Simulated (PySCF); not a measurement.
# C5H13AsGe: core ionisation energies

C5H13AsGe.
SMILES with atom numbers: `[CH2:1]=[CH:2][GeH2:3][AsH:4][CH:5]([CH3:6])[CH3:7]`

Method: delta-SCF UKS SCAN, pcX-2 on the ionised atom, pcseg-1 elsewhere, spin-free X2C in PySCF. Vertical ΔSCF values, vacuum level as zero.

Problem. List the computed XPS lines with their assignment.

Solution. 
| atom(s) | bonded to | level | binding energy (eV) | above the level's lowest (eV) | count |
| --- | --- | --- | --- | --- | --- |
| C6/C7 | C and 3 H | C 1s | 290.48 | +0.44 | 2 |
| C5 | 2 C, H and As | C 1s | 290.31 | +0.27 | 1 |
| C1 | C (double bond) and 2 H | C 1s | 290.25 | +0.21 | 1 |
| C2 | C (double bond), H and Ge | C 1s | 290.04 | 0.00 | 1 |

The listed C 1s values span 0.44 eV, from C2 (bonded to C (double bond), H and Ge) to C6/C7 (bonded to C and 3 H).

Problem. Which photon wavelength matches the C 1s of C2 threshold?

Solution. λ = hc/E = 12398.42 eV Å / 290.04 eV = 42.747 Å.

One atom of each set of topologically equivalent atoms was ionised and stands for the set; in this conformer not all members are related by symmetry, and their own values weren't computed. No level of arsenic or germanium is listed. The structure is a single PBE0-D3(BJ)/def2-SVP conformer in the gas phase; no vibrational or solvent corrections.

Hardware: Arm Neoverse N1, one thread, shared host with 64 logical CPUs at a one-minute load of 60. Cost: 2.7 min of wall time, 0.68 GiB resident at most.

Shape of the structure used: `[CH2:1]=[CH:2][GeH2:3][AsH:4][CH:5]([CH3:6])[CH3:7]`: C1–C2–Ge3–As4 4°, C2–Ge3–As4–C5 95°, Ge3–As4–C5–C6 -75°.
